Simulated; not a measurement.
Steps of a relaxation of C3H7AlS with RKS PBE0-D4/def2-TZVP.

```sh
$ dft run in.yaml --threads 4 --pin off --events-out ev --progress --plain --max-ram 10444MiB
```

```yaml
crystal:
  periodic: [false, false, false]
  atoms:
    - {symbol: C, position_ang: [-1.020174, -0.778974, 2.021179]}
    - {symbol: C, position_ang: [-0.951160, 0.062497, 0.974867]}
    - {symbol: S, position_ang: [0.527408, 0.923663, 0.504100]}
    - {symbol: C, position_ang: [0.307906, 1.127050, -1.344669]}
    - {symbol: Al, position_ang: [1.462802, -0.479948, -1.396304]}
    - {symbol: H, position_ang: [-1.988624, -1.209369, 2.316992]}
    - {symbol: H, position_ang: [-0.133273, -1.055193, 2.612381]}
    - {symbol: H, position_ang: [-1.841758, 0.334725, 0.382129]}
    - {symbol: H, position_ang: [0.692672, 2.131824, -1.602391]}
    - {symbol: H, position_ang: [-0.771862, 1.063057, -1.583638]}
    - {symbol: H, position_ang: [0.747400, -1.907330, -1.388314]}
    - {symbol: H, position_ang: [3.045562, -0.267201, -1.462532]}
basis:
  gaussian: {orbitals: def2-TZVP}
hamiltonian: {xc: pbe0, dispersion: d4}
relax: {f_tol: 0.005, max_steps: 150}
```

Positions (Å) and forces (eV/Å) along the path, 12 of 22 steps:

```xyz
12
step=1 energy=-20647.4048 eV
C    -1.020   -0.779    2.021    0.025    0.371   -0.451
C    -0.951    0.062    0.975   -0.155   -0.318    0.418
S     0.527    0.924    0.504   -0.373   -0.272   -0.339
C     0.308    1.127   -1.345   -0.173    0.196    0.060
Al    1.463   -0.480   -1.396   -0.130    0.172    0.169
H    -1.989   -1.209    2.317    0.521    0.224   -0.164
H    -0.133   -1.055    2.612   -0.473    0.157   -0.334
H    -1.842    0.335    0.382    0.482   -0.170    0.341
H     0.693    2.132   -1.602   -0.201   -0.525    0.162
H    -0.772    1.063   -1.584    0.572    0.038    0.163
H     0.747   -1.907   -1.388    0.087    0.154   -0.017
H     3.046   -0.267   -1.463   -0.182   -0.025   -0.007
12
step=2 energy=-20647.4582 eV
C    -1.010   -0.767    1.997   -0.018    0.046   -0.077
C    -0.944    0.069    0.967    0.062   -0.025    0.046
S     0.529    0.921    0.503   -0.194   -0.148   -0.213
C     0.301    1.117   -1.334   -0.030    0.079    0.141
Al    1.448   -0.480   -1.370   -0.082    0.113    0.073
H    -1.965   -1.203    2.283    0.143    0.059   -0.027
H    -0.132   -1.040    2.579   -0.129    0.037   -0.079
H    -1.823    0.332    0.378    0.135   -0.029    0.095
H     0.680    2.111   -1.587   -0.050   -0.159    0.009
H    -0.769    1.056   -1.554    0.175    0.007    0.025
H     0.744   -1.900   -1.377    0.008    0.017    0.006
H     3.018   -0.269   -1.452   -0.021    0.002    0.000
12
step=4 energy=-20647.4649 eV
C    -1.003   -0.766    1.986   -0.002   -0.067   -0.020
C    -0.941    0.076    0.966    0.024   -0.029   -0.062
S     0.525    0.912    0.488    0.027    0.041    0.012
C     0.297    1.117   -1.332   -0.004   -0.004    0.021
Al    1.437   -0.476   -1.349    0.015   -0.030    0.001
H    -1.950   -1.205    2.273   -0.021    0.016    0.024
H    -0.124   -1.057    2.547    0.014    0.019    0.031
H    -1.819    0.342    0.386   -0.030    0.033    0.012
H     0.683    2.099   -1.594    0.009    0.034   -0.003
H    -0.766    1.058   -1.559   -0.033   -0.006   -0.016
H     0.734   -1.895   -1.347   -0.004   -0.006    0.001
H     3.005   -0.262   -1.433    0.006    0.001   -0.001
12
step=6 energy=-20647.4660 eV
C    -0.997   -0.778    1.971   -0.006   -0.002    0.001
C    -0.943    0.079    0.963    0.002    0.009   -0.005
S     0.520    0.923    0.486   -0.017   -0.004    0.004
C     0.295    1.117   -1.335    0.022   -0.002   -0.017
Al    1.438   -0.478   -1.339   -0.002    0.015    0.003
H    -1.946   -1.203    2.276   -0.001   -0.004   -0.003
H    -0.113   -1.076    2.521    0.017   -0.010    0.017
H    -1.830    0.367    0.407   -0.005    0.015   -0.008
H     0.679    2.100   -1.600    0.011   -0.002    0.001
H    -0.766    1.055   -1.569   -0.019   -0.012    0.012
H     0.735   -1.897   -1.325    0.001   -0.001   -0.002
H     3.007   -0.264   -1.423   -0.002   -0.001   -0.002
12
step=7 energy=-20647.4663 eV
C    -0.996   -0.782    1.964   -0.004    0.003   -0.004
C    -0.947    0.087    0.965   -0.003    0.004   -0.009
S     0.516    0.929    0.486    0.009    0.002    0.003
C     0.294    1.114   -1.336   -0.006    0.000   -0.012
Al    1.440   -0.478   -1.331   -0.007    0.007   -0.003
H    -1.944   -1.205    2.274    0.001   -0.003   -0.003
H    -0.107   -1.092    2.501    0.008   -0.007    0.011
H    -1.838    0.387    0.421   -0.003    0.009    0.001
H     0.678    2.096   -1.607    0.003   -0.003    0.007
H    -0.767    1.050   -1.570    0.002   -0.010    0.005
H     0.739   -1.898   -1.310    0.002   -0.003    0.000
H     3.008   -0.263   -1.422   -0.001    0.001    0.004
12
step=8 energy=-20647.4663 eV rejected
C    -0.990   -0.796    1.937    0.041    0.050   -0.044
C    -0.957    0.115    0.973   -0.057   -0.035    0.022
S     0.507    0.947    0.482    0.053    0.014   -0.005
C     0.290    1.104   -1.344   -0.063    0.012   -0.003
Al    1.445   -0.480   -1.313   -0.013   -0.018    0.026
H    -1.937   -1.209    2.265    0.014   -0.004   -0.003
H    -0.087   -1.151    2.427   -0.084    0.036   -0.049
H    -1.859    0.464    0.473    0.068   -0.046    0.065
H     0.671    2.083   -1.631   -0.017   -0.013    0.015
H    -0.774    1.030   -1.575    0.053   -0.003   -0.009
H     0.756   -1.906   -1.256    0.005    0.002   -0.012
H     3.012   -0.257   -1.404    0.001    0.005   -0.003
12
step=10 energy=-20647.4666 eV rejected
C    -0.989   -0.800    1.926    0.042    0.062   -0.065
C    -0.959    0.131    0.980   -0.053   -0.050    0.055
S     0.509    0.953    0.482    0.022   -0.001   -0.023
C     0.285    1.096   -1.346   -0.024    0.017    0.007
Al    1.449   -0.483   -1.304   -0.010   -0.008    0.015
H    -1.937   -1.205    2.259    0.018   -0.005    0.003
H    -0.084   -1.179    2.393   -0.109    0.055   -0.065
H    -1.865    0.505    0.502    0.094   -0.063    0.077
H     0.660    2.075   -1.640   -0.016   -0.011    0.005
H    -0.777    1.012   -1.574    0.032   -0.002   -0.004
H     0.771   -1.913   -1.249    0.004    0.005   -0.003
H     3.014   -0.248   -1.395    0.001    0.001    0.000
12
step=12 energy=-20647.4670 eV
C    -0.994   -0.789    1.946   -0.006    0.005    0.012
C    -0.951    0.109    0.973    0.011    0.003    0.000
S     0.517    0.938    0.484   -0.012   -0.009   -0.009
C     0.289    1.104   -1.340    0.014    0.006    0.004
Al    1.445   -0.480   -1.319    0.002    0.001   -0.002
H    -1.943   -1.201    2.266    0.002   -0.005   -0.003
H    -0.100   -1.133    2.453   -0.001   -0.003   -0.006
H    -1.848    0.445    0.461   -0.002    0.005    0.001
H     0.664    2.087   -1.622   -0.003    0.000   -0.005
H    -0.772    1.025   -1.571   -0.007   -0.002    0.003
H     0.757   -1.906   -1.290    0.001    0.000    0.002
H     3.012   -0.254   -1.408    0.000    0.000    0.002
12
step=14 energy=-20647.4676 eV
C    -0.994   -0.800    1.918    0.025    0.014    0.007
C    -0.958    0.144    0.989   -0.022    0.007    0.008
S     0.519    0.947    0.478   -0.023   -0.006   -0.007
C     0.284    1.090   -1.348    0.008   -0.002    0.014
Al    1.459   -0.481   -1.305   -0.002   -0.005    0.013
H    -1.946   -1.192    2.258    0.014   -0.002   -0.001
H    -0.093   -1.203    2.371   -0.059    0.029   -0.053
H    -1.864    0.541    0.535    0.066   -0.036    0.028
H     0.636    2.075   -1.647   -0.007   -0.003    0.001
H    -0.777    0.980   -1.572    0.001    0.001   -0.004
H     0.787   -1.915   -1.256    0.001    0.002   -0.004
H     3.024   -0.240   -1.388   -0.002    0.001   -0.004
12
step=15 energy=-20647.4679 eV
C    -0.993   -0.799    1.916    0.012   -0.007   -0.003
C    -0.957    0.150    0.991   -0.008    0.001    0.001
S     0.520    0.950    0.479   -0.030   -0.012   -0.012
C     0.282    1.087   -1.348    0.017    0.004    0.013
Al    1.459   -0.482   -1.301    0.002    0.000    0.005
H    -1.945   -1.191    2.256    0.011   -0.002    0.002
H    -0.092   -1.210    2.359   -0.041    0.032   -0.030
H    -1.863    0.549    0.540    0.047   -0.016    0.027
H     0.631    2.073   -1.648   -0.005   -0.003   -0.005
H    -0.777    0.974   -1.572   -0.004    0.001    0.002
H     0.789   -1.917   -1.254    0.001    0.002    0.001
H     3.024   -0.238   -1.385   -0.002   -0.001   -0.002
12
step=19 energy=-20647.4686 eV
C    -0.991   -0.813    1.871    0.000    0.008   -0.017
C    -0.963    0.195    1.011    0.007   -0.017    0.013
S     0.518    0.969    0.473    0.003    0.008    0.000
C     0.273    1.070   -1.354   -0.007    0.000   -0.009
Al    1.470   -0.486   -1.270    0.001    0.004    0.010
H    -1.937   -1.192    2.236    0.000   -0.002    0.006
H    -0.084   -1.284    2.233   -0.013    0.010   -0.005
H    -1.871    0.659    0.636    0.003   -0.005    0.005
H     0.597    2.056   -1.681    0.003   -0.005    0.001
H    -0.784    0.924   -1.573    0.004    0.000    0.003
H     0.815   -1.926   -1.192    0.000   -0.001   -0.003
H     3.032   -0.228   -1.357   -0.001    0.000   -0.005
12
step=22 energy=-20647.4686 eV
C    -0.991   -0.814    1.868    0.002   -0.001    0.001
C    -0.962    0.195    1.011   -0.003    0.001    0.001
S     0.517    0.972    0.473    0.000    0.001    0.003
C     0.273    1.069   -1.354   -0.001   -0.002   -0.002
Al    1.470   -0.486   -1.266    0.000   -0.001   -0.001
H    -1.937   -1.194    2.235    0.001    0.001    0.000
H    -0.084   -1.284    2.230   -0.003    0.000   -0.001
H    -1.871    0.660    0.638    0.003   -0.002    0.000
H     0.600    2.054   -1.682    0.000    0.000    0.000
H    -0.785    0.925   -1.572    0.000    0.002    0.000
H     0.815   -1.926   -1.188    0.000    0.000    0.001
H     3.031   -0.228   -1.359    0.000    0.000    0.000
```

Run time 32 s (4 threads of an AMD EPYC 9B45 on a shared host); peak host memory 0.62 GiB.
